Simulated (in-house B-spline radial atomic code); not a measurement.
# Ionising Ac30+ with different functionals

Computed with a B-spline radial code for spherical atoms: scalar-relativistic (spin-free X2C) Hamiltonian, Fermi nucleus of rms radius 5.66974 fm, spin-polarised at highest spin, spherical fractional occupations for the functionals. The ionisation energy is the difference of two self-consistent energies, [Kr] 4d10 4f13 → [Kr] 4d10 4f12, without Breit or QED terms; ε is the level of the shell that loses the electron (its least bound occupied spin orbital). There is no spin-orbit coupling in this Hamiltonian.

Hybrids are left out here: with spherical fractional occupations of an open shell their exact exchange keeps a self-interaction that integer-occupation calculations don't have.

```json
{"method": "PBE", "rung": "GGA", "ΔSCF (eV)": "1149.28", "-ε(4f) (eV)": "1119.87"}
{"method": "OLYP", "rung": "GGA", "ΔSCF (eV)": "1152.09", "-ε(4f) (eV)": "1122.67"}
{"method": "BP86", "rung": "GGA", "ΔSCF (eV)": "1149.41", "-ε(4f) (eV)": "1119.98"}
{"method": "BLYP", "rung": "GGA", "ΔSCF (eV)": "?", "-ε(4f) (eV)": "?"}
{"method": "revTPSS", "rung": "meta-GGA", "ΔSCF (eV)": "?", "-ε(4f) (eV)": "?"}
```

What does revTPSS give?

ΔSCF 1148.80 eV, and -ε(4f) = 1119.42 eV.

What does BLYP give?

ΔSCF 1148.85 eV, and -ε(4f) = 1119.44 eV.

How do they compare with the NIST value?

NIST lists 1100 eV ± 50 (tabulated theory, ground level to ground level). Errors run from +48.80 to +52.09 eV; all lie within about twice that uncertainty, so the table can't rank the methods.

Timing: 5 timed runs behind this took 0.37 to 0.83 s of wall time each (median 0.38 s), on one thread (processor not recorded).
